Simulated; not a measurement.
Species: the hassium ion Hs+. Configuration: [Rn] 5f14 6d4.5 7s2 7p0.5 (fractional occupations, a model configuration). Calculated with a radial shooting solver on a logarithmic mesh with Libxc functionals: scalar-relativistic Kohn-Sham, SCAN, spin-unpolarised, spherical densities, finite nucleus; meta-GGA in the generalised Kohn-Sham scheme; Fermi nuclear charge, rms radius 5.97 fm (estimated from 0.836 A^(1/3) + 0.57 fm).

Normalised radial functions P(r) = r R(r), r in bohr:

```
   r/bohr * 6p, o 6d, + 7p (the largest magnitude, 1.02, reaches the edge; | marks zero, & curves that meet)
0.0008829                             &
 0.001226                             &
 0.001688                             &
 0.002324                             &
 0.003201                             &*
 0.004444                             &*
  0.00612                             o+*
 0.008427                             o+ *
  0.01161                             o+  *
  0.01598                             |o+  *
  0.02219                             |o+   *
  0.03055                             | &  *
  0.04208                             |+*o
  0.05794                          * +|    o
  0.08044                      *    + |    o
   0.1108                        *  + | o
   0.1525                          o  |+  *
   0.2101                      o      |  +      *
   0.2893                          o  |+*
   0.4016                *        +   |      o
   0.5531                  *       +  |         o
   0.7616                             o   +      *
    1.049               o             |       +                  *
    1.456        o                    | +                     *
    2.005          o         +        |           *
    2.761              +  o           |  *
    3.803               +        o    |*
    5.237                    +       o*
     7.27                          +  &
    10.01                            +&
```

6p: eigenvalue -58.956 eV, 4 radial nodes at r = 0.0477, 0.135, 0.304, 0.659 bohr, <r> = 1.30 bohr, 90 % of the charge inside 1.86 bohr. 6d: eigenvalue -16.005 eV, 3 radial nodes at r = 0.125, 0.320, 0.766 bohr, <r> = 1.91 bohr, 90 % of the charge inside 2.89 bohr. 7p: eigenvalue -7.614 eV, 5 radial nodes at r = 0.0477, 0.135, 0.302, 0.643, 1.55 bohr, <r> = 3.62 bohr, 90 % of the charge inside 5.33 bohr.

Time and hardware: the run behind this needed 0.18 s of wall time on one thread (processor not recorded).
